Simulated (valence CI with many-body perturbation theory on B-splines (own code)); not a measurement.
Rg LXXVIII: key properties

Level of theory: configuration interaction combined with many-body perturbation theory (CI+MBPT): six valence electrons over a frozen Dirac-Fock core [Ar] 3d10, a basis of 9 s, 9 p, 8 d, 6 f, 3 g, 1 h functions for each j, with the one-electron correlation potential Σ1 (screened to all orders), the two-electron term Σ2, the three-electron term Σ3, Breit, model QED; selected single and double excitations, second order for the rest, scaled by the run's own slope (own B-spline code, finite nucleus).

No measured spectrum was set against this ion. As an estimate, large intervals hold to a few tenths of a per cent, small ones and those within an open d or f shell to about a per cent. Among the levels kept, up to 740 cm⁻¹ of a level comes from second order outside the variational space, and about a tenth of that is noise between levels of different J, which matters for small intervals. The start configuration was taken from a lighter ion of the sequence.

Levels are named by their leading jj configuration (3d3/2^4 stands for four electrons in 3d with j = 3/2), which in mixed levels can hold well under half, so a name can repeat and another be missing.

Rates and lifetimes use the calculated energies. Strong lines usually hold to 10 to 20 %, long lifetimes can be off by a factor of two.

Q: What is the ground level?

A: (4s^2 4p1/2^2 4p3/2^2) J=2, composition 67 % 4s2.4p4 3P + 33 % 4s2.4p4 1D, g = 1.323.

Q: What are the static dipole polarisabilities of the lowest levels?

A: (4s^2 4p1/2^2 4p3/2^2) J=2 0.00425; (4s^2 4p1/2^2 4p3/2^2) J=0 0.00424 bohr³, of which the core gives 0.000283.

Q: Where does the other parity begin?

A: At (4s^2 4p1/2^2 4p3/2 4d3/2) J=2, 294.7 eV.

Q: How well does LS coupling describe the low levels?

A: Among the lowest 20 levels the leading LS term, summed over configurations, holds 42 % on average. For single configurations the figures are 41 % in LS and 95 % in jj coupling. Terms mix most in the J = 2 level at 771.9 eV, where the leading one holds 22 %.

Q: Name the longest-lived excited levels whose lifetime is computed, and their main decay.

A: (4s^2 4p1/2^2 4p3/2 4d3/2) J=0 at 300.2 eV lives 7.27 s, mostly by M2 to (4s^2 4p1/2^2 4p3/2^2) J=2; (4s^2 4p1/2^2 4p3/2^2) J=0 at 15.8 eV lives 80.0 ms, mostly by E2 to (4s^2 4p1/2^2 4p3/2^2) J=2; (4s^2 4p1/2^2 4p3/2 4d5/2) J=4 at 458.2 eV lives 44.9 ns, mostly by M1 to (4s^2 4p1/2^2 4p3/2 4d3/2) J=3.

Run time: the run behind this needed 12 min on one thread of Intel Xeon at 2.3 GHz. The host was shared, so the time is rough.
